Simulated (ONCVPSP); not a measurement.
# Pseudopotential generation for tin: ONCV, PBEsol, scalar-relativistic.

Sn, optimised norm-conserving Vanderbilt (ONCV), made with ONCVPSP 4.0.1 (PBEsol, scalar-relativistic). Core [Kr] 4d10, reference 5s2 5p1 (charge +1). Waves: 5s: rc 1.90 bohr, ncon 4, nbas 8, qcut 3.4 1/bohr, 3 projectors, debl 0.4 Ha; 5p: rc 2.40 bohr, ncon 4, nbas 8, qcut 3 1/bohr, local; d scattering state at 0.32 Ha: rc 2.05 bohr, ncon 5, nbas 8, qcut 5.5 1/bohr, 1 projector. Local part: the p channel. Core correction: Teter function, fcfact 2.5, rcfact 1.65.

All-electron outer shells of the reference configuration (PBEsol, scalar-relativistic, ld1.x):

```csv
shell,level (eV),outermost node (bohr),outermost maximum (bohr)
4p,-97.58,0.41,0.79
4d,-33.78,0.39,0.88
5s,-17.88,0.98,1.99
5p,-10.28,1.08,2.43
```

Task: Does the generator finish with these settings?

Result: No. ONCVPSP 4.0.1 stopped with "test_data: rc < rc(lloc) for l = 0. Not allowed.": the input breaks a rule of the program: no channel may have a smaller radius than the local channel.

The ONCVPSP run behind this lasted 0.01 s of wall time on one thread (processor not recorded).
